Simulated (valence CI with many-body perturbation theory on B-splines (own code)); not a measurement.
**Level structure of Ts LXVII**

Method: valence CI with perturbative core correlation (CI+MBPT): five valence electrons over a frozen Dirac-Fock core [Kr] 4d10, a basis of 7 s, 7 p, 7 d, 7 f, 4 g, 2 h functions for each j, with the one-electron correlation potential Σ1 (screened to all orders), the two-electron term Σ2, the three-electron term Σ3, Breit, model QED; selected single and double excitations, second order for the rest (own B-spline code, finite nucleus).

The last digits are not significant, and no measured levels were compared; by estimate large intervals hold to a few tenths of a per cent, small ones and those within an open d or f shell to about a per cent. Among the levels kept, up to 430 cm⁻¹ of a level comes from second order outside the variational space, and about a tenth of that is noise between levels of different J, which matters for small intervals. Only levels of the ground parity were solved; by the run's estimate the other parity begins above the list, which can be wrong where configurations are misplaced. The start configuration was taken from a lighter ion of the sequence.

Levels 1 to 45 of 50, with energies above the lowest level, (4f5/2^5) J=5/2. "Leading %" is the weight of the configuration and term that name the level; weights of strongly mixed levels are sums over their largest components and can fall short. In the jj column 3d3/2^4 stands for four electrons in 3d with j = 3/2. Lifetimes count E1, E2, E3, M1 and M2 decay at the calculated energies, and are blank where another channel may lead or the interval is too uncertain; long ones can be off by a factor of two.

| No. | Configuration | Term | J | E (cm⁻¹) | Leading % | Second component | Leading jj | Lifetime |
| --- | --- | --- | --- | --- | --- | --- | --- | --- |
| 1 | 4f⁵ | ⁴G° | 5/2 | 0 | 33 | 24 % 4f⁵ ²F° | 4f5/2^5 (99 %) |  |
| 2 | 4f⁵ | ⁴G° | 7/2 | 396820 | 41 | 32 % 4f⁵ ⁶H° | 4f5/2^4 4f7/2 (99 %) | 464 ns |
| 3 | 4f⁵ | ⁶H° | 5/2 | 411850 | 29 | 16 % 4f⁵ ⁴G° | 4f5/2^4 4f7/2 (98 %) | 543 ns |
| 4 | 4f⁵ | ⁴F° | 3/2 | 421220 | 39 | 26 % 4f⁵ ⁶F° | 4f5/2^4 4f7/2 (99 %) | 893 ns |
| 5 | 4f⁵ | ⁴D° | 1/2 | 445150 | 37 | 36 % 4f⁵ ²P° | 4f5/2^4 4f7/2 (98 %) | 1.21 ms |
| 6 | 4f⁵ | ²L° | 15/2 | 445380 | 31 | 24 % 4f⁵ ²K° | 4f5/2^4 4f7/2 (99 %) |  |
| 7 | 4f⁵ | ²H° | 9/2 | 463820 | 27 | 16 % 4f⁵ ⁴I° | 4f5/2^4 4f7/2 (98 %) | 219 μs |
| 8 | 4f⁵ | ²I° | 11/2 | 476900 | 23 | 18 % 4f⁵ ⁴I° | 4f5/2^4 4f7/2 (98 %) | 39.8 ms |
| 9 | 4f⁵ | ²K° | 13/2 | 484120 | 26 | 20 % 4f⁵ ⁴L° | 4f5/2^4 4f7/2 (98 %) | 2.38 ms |
| 10 | 4f⁵ | ²G° | 7/2 | 511990 | 24 | 14 % 4f⁵ ⁴G° | 4f5/2^4 4f7/2 (95 %) | 20.3 μs |
| 11 | 4f⁵ | ²H° | 9/2 | 539730 | 21 | 18 % 4f⁵ ²G° | 4f5/2^4 4f7/2 (96 %) | 174 μs |
| 12 | 4f⁵ | ²D° | 5/2 | 557600 | 21 | 20 % 4f⁵ ²F° | 4f5/2^4 4f7/2 (97 %) | 6.87 μs |
| 13 | 4f⁵ | ²H° | 11/2 | 574990 | 25 | 22 % 4f⁵ ²I° | 4f5/2^4 4f7/2 (96 %) |  |
| 14 | 4f⁵ | ⁴P° | 3/2 | 581100 | 25 | 22 % 4f⁵ ²P° | 4f5/2^4 4f7/2 (98 %) | 34.7 μs |
| 15 | 4f⁵ | ²F° | 7/2 | 705460 | 26 | 25 % 4f⁵ ⁴D° | 4f5/2^4 4f7/2 (96 %) | 16.4 μs |
| 16 | 4f⁵ | ⁶H° | 9/2 | 825910 | 44 | 24 % 4f⁵ ⁴G° | 4f5/2^3 4f7/2^2 (98 %) | 265 ns |
| 17 | 4f⁵ | ⁶F° | 5/2 | 843240 | 34 | 25 % 4f⁵ ²F° | 4f5/2^3 4f7/2^2 (98 %) | 256 ns |
| 18 | 4f⁵ | ⁶F° | 7/2 | 849660 | 23 | 22 % 4f⁵ ⁶H° | 4f5/2^3 4f7/2^2 (96 %) | 315 ns |
| 19 | 4f⁵ | ⁴M° | 15/2 | 849890 | 36 | 32 % 4f⁵ ⁴I° | 4f5/2^3 4f7/2^2 (99 %) | 528 ns |
| 20 | 4f⁵ | ⁴F° | 3/2 | 858730 | 43 | 30 % 4f⁵ ⁶F° | 4f5/2^3 4f7/2^2 (99 %) | 382 ns |
| 21 | 4f⁵ | ⁶F° | 1/2 | 859920 | 48 | 44 % 4f⁵ ²P° | 4f5/2^3 4f7/2^2 (98 %) | 363 ns |
| 22 | 4f⁵ | ⁶H° | 11/2 | 860430 | 36 | 20 % 4f⁵ ⁴K° | 4f5/2^3 4f7/2^2 (96 %) | 509 ns |
| 23 | 4f⁵ | ⁴M° | 17/2 | 867160 | 50 | 22 % 4f⁵ ²L° | 4f5/2^3 4f7/2^2 (100 %) | 774 ns |
| 24 | 4f⁵ | ⁴L° | 13/2 | 868270 | 29 | 24 % 4f⁵ ⁶H° | 4f5/2^3 4f7/2^2 (97 %) | 570 ns |
| 25 | 4f⁵ | ⁴F° | 5/2 | 881550 | 21 | 19 % 4f⁵ ⁴P° | 4f5/2^3 4f7/2^2 (96 %) | 399 ns |
| 26 | 4f⁵ | ⁴G° | 7/2 | 897030 | 36 | 18 % 4f⁵ ⁴H° | 4f5/2^3 4f7/2^2 (98 %) | 729 ns |
| 27 | 4f⁵ | ⁴I° | 9/2 | 899050 | 25 | 22 % 4f⁵ ⁶F° | 4f5/2^3 4f7/2^2 (96 %) | 649 ns |
| 28 | 4f⁵ | ²N° | 21/2 | 902950 | 46 | 37 % 4f⁵ ²O° | 4f5/2^3 4f7/2^2 (100 %) |  |
| 29 | 4f⁵ | ⁴L° | 15/2 | 905820 | 45 | 22 % 4f⁵ ⁴K° | 4f5/2^3 4f7/2^2 (99 %) | 1.16 μs |
| 30 | 4f⁵ | ²N° | 19/2 | 906270 | 39 | 26 % 4f⁵ ²M° | 4f5/2^3 4f7/2^2 (98 %) | 1.32 ms |
| 31 | 4f⁵ | ⁴P° | 3/2 | 909520 | 39 | 24 % 4f⁵ ⁶P° | 4f5/2^3 4f7/2^2 (98 %) | 805 ns |
| 32 | 4f⁵ | ²M° | 17/2 | 913550 | 54 | 29 % 4f⁵ ²L° | 4f5/2^3 4f7/2^2 (99 %) | 480 μs |
| 33 | 4f⁵ | ⁴H° | 9/2 | 914680 | 36 | 19 % 4f⁵ ²H° | 4f5/2^3 4f7/2^2 (97 %) | 942 ns |
| 34 | 4f⁵ | ⁴K° | 13/2 | 916670 | 27 | 25 % 4f⁵ ²K° | 4f5/2^3 4f7/2^2 (99 %) | 1.04 μs |
| 35 | 4f⁵ | ²H° | 11/2 | 917170 | 25 | 22 % 4f⁵ ⁴K° | 4f5/2^3 4f7/2^2 (98 %) | 1.40 μs |
| 36 | 4f⁵ | ²K° | 13/2 | 927270 | 32 | 25 % 4f⁵ ⁴K° | 4f5/2^3 4f7/2^2 (99 %) | 1.82 μs |
| 37 | 4f⁵ | ⁴I° | 9/2 | 938590 | 26 | 19 % 4f⁵ ⁴F° | 4f5/2^3 4f7/2^2 (98 %) | 636 ns |
| 38 | 4f⁵ | ⁴G° | 11/2 | 940350 | 27 | 21 % 4f⁵ ⁶F° | 4f5/2^3 4f7/2^2 (94 %) | 659 ns |
| 39 | 4f⁵ | ⁴G° | 5/2 | 949420 | 35 | 24 % 4f⁵ ²F° | 4f5/2^3 4f7/2^2 (97 %) | 1.37 μs |
| 40 | 4f⁵ | ²K° | 15/2 | 955270 | 41 | 25 % 4f⁵ ²L° | 4f5/2^3 4f7/2^2 (99 %) | 2.94 μs |
| 41 | 4f⁵ | ²F° | 7/2 | 962070 | 27 | 22 % 4f⁵ ⁴F° | 4f5/2^3 4f7/2^2 (97 %) | 1.00 μs |
| 42 | 4f⁵ | ²H° | 11/2 | 972410 | 31 | 24 % 4f⁵ ²I° | 4f5/2^3 4f7/2^2 (98 %) | 1.03 μs |
| 43 | 4f⁵ | ⁴G° | 5/2 | 972980 | 44 | 17 % 4f⁵ ⁶P° | 4f5/2^3 4f7/2^2 (98 %) | 460 ns |
| 44 | 4f⁵ | ⁴H° | 7/2 | 983320 | 35 | 34 % 4f⁵ ²G° | 4f5/2^3 4f7/2^2 (98 %) |  |
| 45 | 4f⁵ | ²D° | 3/2 | 984460 | 31 | 17 % 4f⁵ ⁴F° | 4f5/2^3 4f7/2^2 (99 %) | 863 ns |

Where two levels of one J and parity lie close, their mixing, g and order are uncertain.

The ionisation energy to 4f⁴ ³H4 of the next ion comes out as 4561.3 eV. All 50 levels together are meant to be complete up to 1030100 cm⁻¹.

The calculation behind this took 6.6 min (wall time) on one thread of Arm Neoverse V2. The host was shared with other jobs, which can slow a run.
